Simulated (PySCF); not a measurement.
Screening by computed properties: pick the candidate that meets the target.

All species are isolated and taken at one optimised geometry (atoms past krypton carry core potentials, spin–orbit coupling is left out). Electronic properties by PySCF.

The conformers computed, where there is a choice (atom-mapped SMILES and torsion angles):
- `[O+:1]#[C:2][CH2:3][S:4][C:5]([F:6])([F:7])[F:8]`: C2–C3–S4–C5 -81°, C3–S4–C5–F6 -66°

Question: Wanted: HOMO–LUMO gap between 5 eV and 6 eV (PBE0/def2-SVPD) and static isotropic polarisability above 30 au (PBE0/def2-SVPD), at PBE0-D3(BJ)/def2-SVP geometries. Which candidate meets both?
A. `[O+]#CCF`
B. `[SbH3]`
C. `C=[CH][Cu]<-[NH3]`
D. `C(F)(SCC#[O+])(F)F`

Answer: D. Computed values:
```
           species  HOMO–LUMO gap  static isotropic polarisability
 C=[CH][Cu]<-[NH3]        4.83 eV                          66.8 au
C(F)(SCC#[O+])(F)F        5.08 eV                          56.4 au
            [SbH3]        7.35 eV                          46.6 au
          [O+]#CCF        7.97 eV                          23.0 au
```

Time and hardware: 4 timed runs behind this (TDDFT PBE0/def2-SVPD; inputs of 4 to 10 atoms) needed 1.7 to 71 s of wall time each, on one thread of Intel Xeon at 2.5 GHz (where recorded). Some hosts were shared, so the times are rough.
